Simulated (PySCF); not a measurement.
A geometry optimisation on In(CNMe)F3 (`C[N+]#[C-]->[In]([F])([F])[F]`).

Method: PBE0-D3(BJ)/def2-SVP geometry optimisation, gas phase, def2 core potentials past Kr (PySCF 2.14.0). Start geometry: GFN2-xTB. A driver script takes a list of jobs; this job's settings line and coordinates (Å) are shown.

Input:
```
{"job": {"xc": "PBE0", "basis": "def2-SVP", "d3": "d3bj", "grid": 1, "maxiter": 30, "shake": 0.03, "kind": "geom"}, "charge": 0, "multiplicity": 1}
In     0.060220    -0.067800    -2.544010
C     -0.032150    -0.003890    -0.248130
N     -0.067530    -0.006140     0.879870
C      0.101900    -0.002300     2.279320
H     -1.034410    -0.041610     2.623210
H      0.499610     0.900310     2.643810
H      0.557140    -0.905260     2.638740
F      1.982010     0.026920    -2.770470
F     -0.970120     1.698130    -2.745060
F     -0.972020    -1.675110    -2.752880
```

Output:
```
step   0  E = -621.68084883  max force = 0.097075
step   1  E = -621.69772845  max force = 0.012681
step   2  E = -621.69892467  max force = 0.007708
step   3  E = -621.69931721  max force = 0.004799
step   4  E = -621.69946733  max force = 0.001335
step   5  E = -621.69950956  max force = 0.000711
step   6  E = -621.69951822  max force = 0.000539
step   7  E = -621.69951346  max force = 0.000461
step   8  E = -621.69951671  max force = 0.000411
optimisation converged
```

Energies in Eh; «max force» is the largest Cartesian gradient component in Eh/bohr.

Problem. Give the first gradient maximum in eV/Å.

Solution. With 1 Eh/bohr = 51.422 eV/Å, 4.992 eV/Å.

In short: final energy -621.69952 Eh after 8 steps; dipole 9.83 D.

Problem. Where do the atoms end?

Solution. 0.105 Å rms from the input after alignment:
```
atom  x, y, z in Å
In1   -0.0274   -0.0264   -2.5666
C2     0.0347   -0.0171   -0.2168
N3     0.0475   -0.0047    0.9402
C4     0.0487    0.0117    2.3494
H5    -0.9876   -0.0152    2.7134
H6     0.5366    0.9304    2.7032
H7     0.5907   -0.8673    2.7244
F8     1.8950   -0.0295   -2.9257
F9    -1.0112    1.6387   -2.8612
F10   -1.0025   -1.6974   -2.8559
```

On an Arm Neoverse V1 with one thread, no GPU, on a shared host, this took 68 s and 0.52 GiB of memory at its peak.
Labels such as C1 count atoms from 1, the log's own numbers from 0.
